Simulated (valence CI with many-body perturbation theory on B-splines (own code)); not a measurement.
**Es68+: calculated level list**

Method: valence CI with perturbative core correlation (CI+MBPT): three valence electrons over a frozen Dirac-Fock core [Ar] 3d10, a basis of 11 s, 11 p, 9 d, 7 f, 5 g, 2 h, 1 i functions for each j, with the one-electron correlation potential Σ1 (screened to all orders), the two-electron term Σ2, the three-electron term Σ3, Breit, model QED; selected single and double excitations, second order for the rest (own B-spline code, finite nucleus).

The last digits are not significant, and no measured levels were compared; by estimate large intervals hold to a few tenths of a per cent, small ones and those within an open d or f shell to about a per cent.

Levels 46 to 71 of 71, with energies above the lowest level, (4s^2 4p1/2) J=1/2. "Leading %" is the weight of the configuration and term that name the level; weights of strongly mixed levels are sums over their largest components and can fall short. In the jj column 3d3/2^4 stands for four electrons in 3d with j = 3/2. Lifetimes count E1, E2, E3, M1 and M2 decay at the calculated energies, and are blank where another channel may lead or the interval is too uncertain; long ones can be off by a factor of two.

| No. | Configuration | Term | J | E (× 10³ cm⁻¹) | Leading % | Lifetime | Leading jj |
| --- | --- | --- | --- | --- | --- | --- | --- |
| 46 | 4s 4p 4d | 2D° | 5/2 | 11652 | 45 | 410 fs | 4s 4p3/2 4d5/2 (99 %) |
| 47 | 4p2 4f | 2F° | 7/2 | 11711 | 34 | 1.26 ps | 4p1/2^2 4f7/2 (89 %) |
| 48 | 4s 4p 4d | 2F° | 7/2 | 11714 | 50 | 485 fs | 4s 4p3/2 4d5/2 (88 %) |
| 49 | 4s 4p 4d | 2D° | 3/2 | 11730 | 44 | 439 fs | 4s 4p3/2 4d5/2 (96 %) |
| 50 | 4s 4p 4d | 2F° | 7/2 | 11811 | 64 | 115 fs | 4s 4p3/2 4d5/2 (99 %) |
| 51 | 4s 4p 4d | 2P° | 1/2 | 11864 | 84 | 527 fs | 4s 4p3/2 4d5/2 (98 %) |
| 52 | 4s 4p 4d | 2P° | 3/2 | 11912 | 73 | 108 fs | 4s 4p3/2 4d5/2 (99 %) |
| 53 | 4s 4p 4d | 2D° | 5/2 | 11950 | 61 | 103 fs | 4s 4p3/2 4d5/2 (98 %) |
| 54 | 4p2 4d | 2F | 5/2 | 12228 | 49 | 208 fs | 4p1/2 4p3/2 4d3/2 (97 %) |
| 55 | 4p2 4d | 4F | 3/2 | 12257 | 41 | 151 fs | 4p1/2 4p3/2 4d3/2 (99 %) |
| 56 | 4p2 4d | 4D | 1/2 | 12261 | 81 | 150 fs | 4p1/2 4p3/2 4d3/2 (100 %) |
| 57 | 4p2 4d | 2G | 7/2 | 12312 | 54 | 155 fs | 4p1/2 4p3/2 4d3/2 (98 %) |
| 58 | 4p2 4d | 2D | 3/2 | 12465 | 41 | 61.1 fs | 4p1/2 4p3/2 4d3/2 (96 %) |
| 59 | 4p2 4d | 2D | 5/2 | 12478 | 36 | 64.9 fs | 4p1/2 4p3/2 4d3/2 (95 %) |
| 60 | 4p2 4d | 2P | 1/2 | 12486 | 37 | 69.4 fs | 4p1/2 4p3/2 4d3/2 (95 %) |
| 61 | 4s 4d2 | 4F | 3/2 | 12935 | 74 | 55.3 fs | 4s 4d3/2^2 (96 %) |
| 62 | 4p2 4d | 4D | 7/2 | 13005 | 49 | 162 fs | 4p1/2 4p3/2 4d5/2 (99 %) |
| 63 | 4s 4d2 | 4F | 5/2 | 13015 | 40 | 50.3 fs | 4s 4d3/2^2 (90 %) |
| 64 | 4p2 4d | 2G | 9/2 | 13044 | 62 | 253 fs | 4p1/2 4p3/2 4d5/2 (95 %) |
| 65 | 4p2 4d | 2P | 3/2 | 13083 | 50 | 161 fs | 4p1/2 4p3/2 4d5/2 (98 %) |
| 66 | 4s 4d2 | 4P | 1/2 | 13097 | 52 | 51.4 fs | 4s 4d3/2^2 (94 %) |
| 67 | 4p2 4d | 2D | 5/2 | 13101 | 38 | 154 fs | 4p1/2 4p3/2 4d5/2 (93 %) |
| 68 | 4p2 4d | 4P | 5/2 | 13210 | 43 | 133 fs | 4p1/2 4p3/2 4d5/2 (96 %) |
| 69 | 4p2 4d | 2F | 7/2 | 13212 | 62 | 173 fs | 4p1/2 4p3/2 4d5/2 (93 %) |
| 70 | 4p2 4d | 2D | 3/2 | 13258 | 60 | 154 fs | 4p1/2 4p3/2 4d5/2 (95 %) |
| 71 | 4p2 4d | 2P | 1/2 | 13261 | 53 | 187 fs | 4p1/2 4p3/2 4d5/2 (95 %) |

Where two levels of one J and parity lie close, their mixing, g and order are uncertain.

The run behind this took 2.1 min of wall time on one thread of Arm Neoverse V1. The host was shared, so the time is rough.
